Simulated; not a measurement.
Born–Oppenheimer molecular dynamics of CH5AsO (8 atoms, charge 0, multiplicity 1). It starts at the highest image of a converged band. Of that band: The profile has 2 maxima (images 4, 7) with wells between them (image 5): this band takes more than one step, which may be the mechanism or a detour left from its start path. Neighbouring images differ by up to 1.4 eV, so the band resolves the path poorly. A vibrational analysis at the climbing image gives one clearly imaginary mode, 1431i cm⁻¹: a first-order saddle point.

All numbers below come from an electronic-structure code, RKS PBE0-D4/def2-SVP.

| Property | Result |
| --- | --- |
| ensemble | NVE (velocity Verlet) |
| time step | 0.5 fs |
| steps asked | 200 |
| starting velocities drawn for | 300 K |
| seed | 11807 |

First frame:

```xyz
8
Properties=species:S:1:pos:R:3
C -0.373 0.816 -0.254
O -0.433 -0.086 0.823
As 0.265 -1.966 0.467
H -1.020 0.470 -1.079
H 0.655 0.927 -0.645
H -0.725 1.800 0.097
H 0.649 -0.550 1.272
H 1.074 -1.468 -0.738
```

**Question.** What does the run give?

**Answer.** All steps were run.

```
steps done                                               : 200
time covered                                             : 100 fs
mean temperature over the second half                    : 582 K
spread of the potential energy over the second half      : 10.4 meV per atom
mean potential energy of the second half above the start : -27.4 meV per atom
```

The conserved energy stayed within 0.34 meV per atom of its start (net change -0.24 meV per atom), so the integration is sound. The system heated up, since it started high on the potential surface and ran downhill. A run of 0.1 ps of so small a system gives no equilibrium averages. The orbitals stay closed-shell, which can raise the energy where a bond breaks towards radicals; this wasn't checked here.

**Question.** What happens to the structure?

**Answer.** The step under study would form O2–H7 and break As3–H7. These pairs go: O2–H7 1.26 → 0.99 Å, As3–H7 1.67 → 2.68 Å. In the last frame they stand as after the step (other bonds may differ from the relaxed reactants and products). It ends as one piece, CH5AsO. Pairs count as bonded within 1.25 times the sum of covalent radii (0.12 Å more for H–H). The details hang on the random start.

**Question.** How do temperature and energy run in time?

**Answer.** 
| time (fs) | T (K) | potential energy less start (eV) | conserved less start (meV/atom) |
| --- | --- | --- | --- |
| 0.0 | 300 | 0.000 | 0.00 |
| 3.0 | 212 | 0.069 | 0.10 |
| 6.0 | 221 | 0.062 | 0.08 |
| 9.0 | 363 | -0.048 | 0.03 |
| 12.0 | 444 | -0.111 | 0.18 |
| 15.0 | 737 | -0.340 | -0.17 |
| 18.0 | 712 | -0.319 | 0.10 |
| 21.0 | 848 | -0.424 | 0.04 |
| 24.0 | 702 | -0.312 | -0.11 |
| 27.0 | 524 | -0.173 | 0.06 |
| 30.0 | 527 | -0.174 | 0.20 |
| 33.0 | 573 | -0.213 | -0.15 |
| 36.0 | 452 | -0.118 | 0.00 |
| 39.0 | 384 | -0.062 | 0.34 |
| 42.0 | 568 | -0.208 | -0.07 |
| 45.0 | 649 | -0.271 | -0.08 |
| 48.0 | 606 | -0.236 | 0.22 |
| 51.0 | 573 | -0.211 | 0.06 |
| 54.0 | 748 | -0.349 | -0.16 |
| 57.0 | 736 | -0.337 | 0.13 |
| 60.0 | 546 | -0.190 | 0.09 |
| 63.0 | 519 | -0.170 | -0.09 |
| 66.0 | 415 | -0.087 | 0.22 |
| 69.0 | 548 | -0.193 | -0.07 |
| 72.0 | 435 | -0.104 | 0.12 |
| 75.0 | 589 | -0.225 | -0.11 |
| 78.0 | 752 | -0.353 | -0.29 |
| 81.0 | 621 | -0.248 | 0.12 |
| 84.0 | 686 | -0.301 | -0.14 |
| 87.0 | 681 | -0.298 | -0.31 |
| 90.0 | 443 | -0.109 | 0.17 |
| 93.0 | 529 | -0.178 | -0.03 |
| 96.0 | 576 | -0.216 | -0.22 |
| 99.0 | 519 | -0.170 | 0.03 |

Run time: 4 min on 2 threads of Arm Neoverse V2 (shared host), peak memory 0.17 GiB.
